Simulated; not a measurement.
Results of a calculation; reference values are marked as such.
Species: Pu28+. Configuration: [Kr] 4d10 4f14 5s2 5p4.

Code: a radial shooting solver on a logarithmic mesh with Libxc functionals. Model: scalar-relativistic Kohn-Sham, PBE, spin-polarised, spherical densities, point nucleus; open shells are filled with parallel spins first (spin-orbit coupling, left out, can overturn this in heavy ions).

Energy parts (eV):
total: -795784.14
kinetic: 947903.82
electron-nucleus: -1973688.58
Hartree: 242538.49
exchange-correlation: -12537.87

Orbitals (lengths in bohr, moments of r in powers of bohr; <r^-3> diverges for s and p1/2; r(max) is where P^2 peaks):
| orbital | occ. | eigenvalue (eV) | <r^-3> | r(max) | <r^2> | <r^4> |
|---|---|---|---|---|---|---|
| 1s up | 1 | -123188.8 | - | 0.007795 | 0.0002455 | 1.737e-07 |
| 1s down | 1 | -123188.1 | - | 0.007795 | 0.0002455 | 1.737e-07 |
| 2s up | 1 | -23848.04 | - | 0.04665 | 0.003658 | 0.00002353 |
| 2s down | 1 | -23847.68 | - | 0.04665 | 0.003658 | 0.00002353 |
| 2p up | 3 | -19777.62 | 52150 | 0.04015 | 0.003315 | 0.00002196 |
| 2p down | 3 | -19777.07 | 52150 | 0.04015 | 0.003315 | 0.00002196 |
| 3s up | 1 | -6621.439 | - | 0.1322 | 0.02340 | 0.0008261 |
| 3s down | 1 | -6621.000 | - | 0.1322 | 0.02340 | 0.0008261 |
| 3p up | 3 | -5497.436 | 12790 | 0.1356 | 0.02532 | 0.001003 |
| 3p down | 3 | -5496.954 | 12790 | 0.1356 | 0.02532 | 0.001003 |
| 3d up | 5 | -4562.064 | 1394 | 0.1109 | 0.02110 | 0.0007740 |
| 3d down | 5 | -4561.595 | 1394 | 0.1109 | 0.02110 | 0.0007739 |
| 4s up | 1 | -2246.218 | - | 0.2932 | 0.1065 | 0.01613 |
| 4s down | 1 | -2245.451 | - | 0.2933 | 0.1064 | 0.01612 |
| 4p up | 3 | -1876.650 | 3460 | 0.3142 | 0.1243 | 0.02237 |
| 4p down | 3 | -1875.825 | 3461 | 0.3142 | 0.1242 | 0.02231 |
| 4d up | 5 | -1518.979 | 348.1 | 0.3162 | 0.1337 | 0.02707 |
| 4d down | 5 | -1518.037 | 348.5 | 0.3162 | 0.1334 | 0.02695 |
| 4f up | 7 | -1145.906 | 80.02 | 0.2718 | 0.1270 | 0.02748 |
| 4f down | 7 | -1144.906 | 80.18 | 0.2717 | 0.1266 | 0.02725 |
| 5s up | 1 | -1016.143 | - | 0.5882 | 0.3999 | 0.2168 |
| 5s down | 1 | -1011.548 | - | 0.5871 | 0.3992 | 0.2164 |
| 5p up | 3 | -884.8648 | 1061 | 0.6421 | 0.4755 | 0.3078 |
| 5p down | 1 | -879.9934 | 1063 | 0.6413 | 0.4757 | 0.3086 |

The highest occupied level is 5p down at -879.99 eV. Spin moment in Bohr magnetons: 2. Summed over all electrons, <r^2> = 7.208 bohr^2, which gives a Langevin (diamagnetic) susceptibility term of -5.71 x 10^-6 cm^3/mol. For comparison, the ionisation energy in NIST's Atomic Spectra Database is 890 eV (theoretical). In exact Kohn-Sham theory the highest level is minus the ionisation energy; the functional's error, spin-orbit coupling or QED terms that a run lacks, the filling of open shells and the uncertainty of a tabulated value can all part the two. The density falls to 0.001 e/bohr^3 at r = 1.45 bohr.

The run behind this took 0.3 s (wall time) on one thread (processor not recorded).
